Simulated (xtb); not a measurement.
Input for xtb:
```
$ xtb mol.xyz --gfn 0 --uhf 1 --alpb dmf --json

# file mol.xyz
8

C      0.00596101     1.31810472    -0.60732876
S     -0.17114785     0.11511586     0.58372680
C      0.22202030    -1.37363243    -0.38519703
H      0.71061926     1.15790413    -1.39965789
H     -0.22649668     2.31627681    -0.29702164
H      0.13226791    -2.22530445     0.28055238
H     -0.48349098    -1.45937936    -1.20603518
H      1.23757816    -1.29818465    -0.76231178
```

Q: What does this run give for the total energy, partial charges in atom order?

A: 
| Item | Value |
|---|---|
| total energy | -10.2098 Eh |
| partial charges in atom order | C1 -0.48, S2 0.08, C3 -0.49, H4 0.20, H5 0.20, H6 0.16, H7 0.17, H8 0.16 |
